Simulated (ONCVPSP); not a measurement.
**Plane-wave convergence, ONCV potential for Gd (Z = 64)**

```
Element                 : gadolinium
Generator               : ONCVPSP 4.0.1
Type                    : optimised norm-conserving Vanderbilt (ONCV)
Functional              : LDA (Perdew-Zunger)
Relativity              : scalar-relativistic
Frozen core             : [Kr] 4d10
Valence charge          : 18
Reference configuration : 4f7 5s2 5p6 5d1 6s2
Partial waves           : 5s+6s: rc 2.55 bohr, ncon 4, nbas 8, qcut 6 1/bohr, 2 projectors; 5p: rc 2.10 bohr, ncon 4, nbas 9, qcut 5.2 1/bohr, 1 projector; 5d: rc 3.60 bohr, ncon 5, nbas 10, qcut 3.5 1/bohr, 2 projectors, debl 1.8 Ha; 4f: rc 1.00 bohr, ncon 4, nbas 8, qcut 15.9 1/bohr, 3 projectors, debl 1.4 Ha
Local potential         : polynomial inside 0.70 bohr (lpopt 1, dvloc0 2 Ha)
Core correction         : Teter function, fcfact 5.75, rcfact 1.4
```

**Question.** For each optimised wave give the share of its norm inside rc, the residual kinetic energy above qcut (Ha) and the cutoffs (Ha) for errors of 10, 1, 0.1 and 0.01 mHa per electron.

**Answer.**

| wave | norm inside rc | residual KE | 10 mHa | 1 mHa | 0.1 mHa | 0.01 mHa |
| --- | --- | --- | --- | --- | --- | --- |
| 5s | 0.987 | 1.0e-08 | 3.7 | 9.0 | 11.5 | 13.4 |
| 6s | 0.133 | 3.0e-08 | 2.7 | 8.7 | 11.7 | 13.9 |
| 5p | 0.845 | 2.9e-05 | 5.2 | 6.8 | 11.1 | 37.4 |
| 5d | 0.769 | 1.8e-04 | 4.1 | 5.3 | 8.1 | 26.5 |
| d projector 2 | 0.243 | 7.2e-03 | 5.8 | 14.7 | 33.8 | 37.8 |
| 4f | 0.707 | 1.1e-04 | 101.0 | 114.5 | 127.3 | 276.9 |
| f projector 2 | 0.064 | 3.1e-05 | 90.2 | 107.4 | 120.5 | 153.8 |
| f projector 3 | 0.048 | 7.2e-05 | 93.7 | 111.5 | 124.7 | 164.4 |

The occupied waves need 114 Ha and 127 Ha for 1 and 0.1 mHa. Note: ghosts flagged at negative energy: s at -342.2 eV, p at -150.5 eV; GHOST(+) flagged for d at 22.2 eV. A true bound ghost makes a file unfit for plane-wave use. 2 of 4 tests not solved or not reliable.

Time and hardware: the ONCVPSP run behind this took 4.7 s on one thread (processor not recorded).
